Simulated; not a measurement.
The table gives one normalised radial function P(r) = r R(r) (large component) of Db4+ in [Xe] 4f14 5d10 5f14 6s1.75 6p6 6d1.25 (r in bohr). Calculated with a radial shooting solver on a logarithmic mesh with Libxc functionals: Dirac Kohn-Sham, exchange-only PBE, spin-unpolarised, spherical densities, finite nucleus; open shells fill j = l - 1/2 first; Fermi nuclear charge, rms radius 5.96 fm (estimated from 0.836 A^(1/3) + 0.57 fm).

r	P
0.0004768	0.0006
0.0007584	0.0013
0.001206	0.0030
0.001903	0.0067
0.003027	0.0149
0.004814	0.0318
0.007656	0.0640
0.01218	0.1160
0.01921	0.1749
0.03055	0.1848
0.04859	0.0438
0.07728	-0.2124
0.1229	-0.1681
0.1955	0.2976
0.3084	0.1120
0.4905	-0.5229
0.7801	0.1948
1.241	0.9855
1.973	0.6031
3.113	0.1152
4.951	0.0043
7.875	0.0000

Which n and l does it have? It may be an empty orbital.

Answer. n = 6, l = 1: the number of nodes gives n - l - 1 = 4, the rise at small r points to l (this Dirac orbital starts outside the nucleus as r^gamma with gamma = sqrt((l + 1)^2 - (Z/c)^2) = 1.85; the j = 3/2 orbital of l + 1 starts with the same power, but with a smaller coefficient, and then steepens), and the extent must fit the shell. The curve is that of 6p3/2; the two j differ most near the nucleus, where j = l - 1/2 has the larger amplitude, and in heavy atoms j = l - 1/2 is also the more compact. 6p3/2: eigenvalue -69.863 eV, 4 radial nodes at r = 0.0528, 0.147, 0.330, 0.722 bohr, <r> = 1.45 bohr, 90 % of the charge inside 2.08 bohr.

Cost: the calculation behind this took 0.24 s of wall time on one thread (processor not recorded).
